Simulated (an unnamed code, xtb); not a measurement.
Species: SnCl$_{3}$ (charge 0, doublet). It need not be the lowest isomer of its formula. SMILES: [Sn]([Cl])([Cl])[Cl]

Atoms: Sn1, Cl2, Cl3, Cl4. Bonds: Sn1-Cl2, Sn1-Cl3, Sn1-Cl4.

Optimised bond lengths (Å) and angles (degrees) at several levels: GFN-FF with xtb; GFN2-xTB with xtb; B3LYP-D3(BJ)/def2-TZVP with the unnamed code.

| coordinate | GFN-FF | GFN2-xTB | B3LYP-D3(BJ)/def2-TZVP |
|---|---|---|---|
| Sn1-Cl2 | 2.360 | 2.416 | [?] |
| Cl2-Sn1-Cl3 | 90.6 | 106.3 | [?] |

Q: Some entries are withheld; supply them.

A: 
- Sn1-Cl2, B3LYP-D3(BJ)/def2-TZVP: 2.361
- Cl2-Sn1-Cl3, B3LYP-D3(BJ)/def2-TZVP: 107.6
